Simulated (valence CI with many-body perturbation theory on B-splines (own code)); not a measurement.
The numbers below are computed, except where a source is named.
## Ra LXXVI: magnetic and hyperfine properties of the levels

Level of theory: configuration interaction combined with many-body perturbation theory (CI+MBPT): three valence electrons over a frozen Dirac-Fock core [Ne], a basis of 11 s, 11 p, 10 d, 8 f, 5 g, 2 h functions for each j, with the one-electron correlation potential Σ1, the two-electron term Σ2, the three-electron term Σ3, Breit, model QED; selected CI, second order for the rest, scaled by the run's own slope (own B-spline code, finite nucleus).

No measured spectrum was set against this ion. As an estimate, large intervals hold to a few tenths of a per cent, small ones and those within an open d or f shell to about a per cent.

A/g_I is the dipole constant over the nuclear g factor μ/I (μ in nuclear magnetons, uniformly magnetised nucleus), B/Q the quadrupole constant per barn. Both hold the static response of the core; the bare values leave it out. Large factors of s and p1/2 electrons are usually good to 5 to 10 %; those of open d and f shells near neutrality can be off by tens of per cent, and small factors of p3/2, d and f electrons come from cancelling terms and can be off by a factor of two or in sign, in half-filled shells by more. B is blank for J = 1/2, where it vanishes, and for nearly pure S terms. Energies count from the lowest level.

Levels are named by their leading jj configuration (3d3/2^4 stands for four electrons in 3d with j = 3/2), which in mixed levels can hold well under half, so a name can repeat and another be missing. Letters in brackets count levels of one name in rising energy.

| Level | E (× 10³ cm⁻¹) | g | A/g_I (MHz) | A/g_I bare | B/Q (MHz/b) | B/Q bare |
| --- | --- | --- | --- | --- | --- | --- |
| (3s^2 3p1/2) J=1/2 | 0.00 | 0.637 | 4910000 | 4830000 |  |  |
| (3s 3p1/2^2) J=1/2 | 1810.7 | 2.042 | 1.40e+07 | 1.38e+07 |  |  |
| (3s^2 3p3/2) J=3/2 | 6808.6 | 1.314 | 408000 | 406000 | 845000 | 836000 |
| (3s 3p1/2 3p3/2) J=3/2 [a] | 8299.0 | 1.602 | 2900000 | 2860000 | 690000 | 683000 |
| (3s 3p1/2 3p3/2) J=5/2 | 8487.9 | 1.319 | 4000000 | 3940000 | 749000 | 741000 |
| (3s 3p1/2 3p3/2) J=3/2 [b] | 8671.0 | 0.967 | 493000 | 493000 | 336000 | 333000 |
| (3s 3p1/2 3p3/2) J=1/2 | 8794.6 | 1.285 | -5610000 | -5500000 |  |  |
| (3s^2 3d3/2) J=3/2 | 9191.8 | 0.833 | 32900 | 41900 | 224000 | 226000 |
| (3s 3p1/2 3d3/2) J=3/2 [a] | 10384 | 0.734 | -687000 | -666000 | 298000 | 298000 |
| (3p1/2^2 3p3/2) J=3/2 | 10535 | 1.038 | 527000 | 526000 | 538000 | 533000 |
| (3s^2 3d5/2) J=5/2 | 10546 | 1.184 | 123000 | 127000 | 171000 | 174000 |
| (3s 3p1/2 3d3/2) J=5/2 | 10602 | 1.003 | 3900000 | 3840000 | 101000 | 105000 |
| (3s 3p1/2 3d3/2) J=1/2 | 10880 | 0.410 | -5950000 | -5830000 |  |  |
| (3s 3p1/2 3d3/2) J=3/2 [b] | 10984 | 1.261 | 3290000 | 3240000 | 207000 | 206000 |
| (3s 3p1/2 3d5/2) J=5/2 [a] | 12074 | 1.344 | 1300000 | 1280000 | 161000 | 164000 |
| (3s 3p1/2 3d5/2) J=7/2 | 12230 | 1.224 | 2770000 | 2720000 | 86200 | 90000 |
| (3s 3p1/2 3d5/2) J=5/2 [b] | 12331 | 1.028 | -41900 | -32800 | 162000 | 164000 |
| (3s 3p1/2 3d5/2) J=3/2 | 12366 | 1.111 | -3520000 | -3450000 | 93100 | 94900 |
| (3p1/2^2 3d3/2) J=3/2 | 12599 | 0.773 | 224000 | 225000 | 150000 | 153000 |
| (3p1/2^2 3d5/2) J=5/2 | 14237 | 1.184 | 74100 | 83800 | 138000 | 141000 |
| (3s 3p3/2^2) J=5/2 | 15217 | 1.434 | 3140000 | 3090000 | 104000 | 103000 |
| (3s 3p3/2^2) J=1/2 | 15599 | 1.941 | 1.41e+07 | 1.39e+07 |  |  |
| (3s 3p3/2^2) J=3/2 | 15671 | 1.183 | -2330000 | -2280000 | -82900 | -82000 |
| (3p1/2 3p3/2^2) J=5/2 | 17152 | 1.184 | 2050000 | 2020000 | 50200 | 49900 |
| (3p1/2 3p3/2^2) J=3/2 | 17230 | 1.424 | 173000 | 182000 | -19000 | -19100 |
| (3s 3p3/2 3d3/2) J=1/2 [a] | 17387 | 1.373 | 9170000 | 9000000 |  |  |
| (3s 3p3/2 3d3/2) J=3/2 [a] | 17417 | 1.253 | 938000 | 930000 | 25900 | 22900 |
| (3s 3p3/2 3d3/2) J=1/2 [b] | 17447 | 1.432 | 1770000 | 1750000 |  |  |
| (3s 3p3/2 3d3/2) J=7/2 | 17486 | 1.200 | 2260000 | 2230000 | 961000 | 955000 |
| (3s 3p3/2 3d3/2) J=5/2 [a] | 17495 | 1.167 | 901000 | 894000 | 428000 | 422000 |
| (3s 3p3/2 3d3/2) J=3/2 [b] | 17791 | 0.993 | 771000 | 765000 | -423000 | -418000 |
| (3s 3p3/2 3d3/2) J=5/2 [b] | 17900 | 0.977 | -319000 | -304000 | 425000 | 425000 |
| (3s 3p3/2 3d3/2) J=1/2 [c] | 17973 | 0.613 | 3510000 | 3450000 |  |  |
| (3s 3p3/2 3d5/2) J=9/2 | 18677 | 1.314 | 1750000 | 1720000 | 1020000 | 1020000 |
| (3s 3p3/2 3d5/2) J=5/2 [a] | 18899 | 1.337 | 2660000 | 2610000 | -456000 | -450000 |
| (3s 3p3/2 3d5/2) J=7/2 [a] | 18976 | 1.259 | 1150000 | 1140000 | 459000 | 457000 |
| (3s 3p3/2 3d5/2) J=3/2 [a] | 19021 | 1.130 | -1350000 | -1320000 | -483000 | -478000 |
| (3p1/2 3p3/2 3d3/2) J=5/2 [a] | 19126 | 0.944 | 1300000 | 1290000 | -60700 | -58600 |
| (3s 3p3/2 3d5/2) J=7/2 [b] | 19183 | 1.189 | -313000 | -299000 | 494000 | 493000 |
| (3p1/2 3p3/2 3d3/2) J=3/2 [a] | 19213 | 0.882 | 771000 | 764000 | -465000 | -459000 |

Time and hardware: the calculation behind this took 1.7 min of wall time on one thread of Arm Neoverse N1. The host was shared, so the time is rough.
